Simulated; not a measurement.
Two isomers of C2H3NOSe: A = `N=C1OC[Se]1`, B = `NC(O)=C=[Se]`.

Gas-phase electronic energies from the program, PBE0-D4/def2-TZVP geometries. CBS: MP2 limit from def2 TZ/QZ plus the TZ coupled-cluster correction, frozen cores. Functionals use def2-TZVPP. B3LYP here is the variant with VWN-RPA as its local correlation; programs differ in this. For Se outer-core shells are correlated without core-valence functions, which leaves a few kJ/mol of doubt a bond. Scalar relativity is left out up to krypton. One conformer a species, not always the lowest.

A:

```xyz
8

N     1.8628   -0.7219   -0.5779
C     0.7945   -0.2433   -0.1655
O    -0.4182   -0.5067   -0.7098
C    -1.2895    0.2668    0.1077
Se    0.1608    0.9561    1.2286
H     2.6753   -0.4198   -0.0556
H    -1.7943    1.0368   -0.4733
H    -1.9915   -0.3681    0.6458
```

B:

```xyz
8

N    -0.5686   -1.1293   -0.4194
C    -0.1463    0.1464   -0.0764
O    -0.6973    1.0953   -0.8838
C     0.6582    0.4217    0.9308
Se    1.6020    0.7610    2.3110
H    -0.3200   -1.3897   -1.3660
H    -0.2908   -1.8341    0.2456
H    -0.2374    1.9287   -0.7418
```

(1) Which isomer does CCSD(T)/CBS put lower? Give the gap. (An estimate is asked.)

(2) Give E(B) − E(A) in kJ/mol with PBE-D4, CCSD/def2-TZVPP, r2SCAN-D4, B2PLYP, ωB97M-V, B3LYP-D4, HF/def2-TZVPP. (Estimate.)

Largest T1 diagnostic: 0.016.

Answers

(1) Computed: A, by 72.8 kJ/mol.

(2) The program gave: PBE-D4 77.8, CCSD/def2-TZVPP 79.5, r2SCAN-D4 77.8, B2PLYP 70.4, ωB97M-V 82.7, B3LYP-D4 68.7, HF/def2-TZVPP 73.8. None reverses the order clearly.

In def2-TZVPP, CCSD(T) changes the Hartree–Fock value by +4.9 kJ/mol (the triples alone add −0.7 kJ/mol) and MP2 changes it by +8.4 kJ/mol. The D4 term adds +3.5 kJ/mol with B3LYP and +1.4 kJ/mol with PBE0; it sums over pairs of atoms, weighted by their polarisabilities, and B3LYP, whose exchange is more repulsive, gets the larger term.

Wall times of runs on species here (8 atoms): PBE-D4/def2-TZVPP single point (2 runs), 1.6 to 2 s each; PBE0-D4/def2-TZVPP single point (2 runs), 1.8 to 2.6 s each; B3LYP-D4/def2-TZVPP single point (2 runs), 2.6 to 3.7 s each; wB97M-V/def2-TZVPP single point (2 runs), 6 to 9.5 s each; PBE0-D4/def2-TZVP relaxation (2 runs), 19 to 23 s each; CCSD(T)/def2-TZVPP single point (2 runs), 70 s to 2.1 min each. They ran on 4 threads of Arm Neoverse V1 or Intel Xeon Platinum 8488C. The hosts were shared, and the program was a development build.
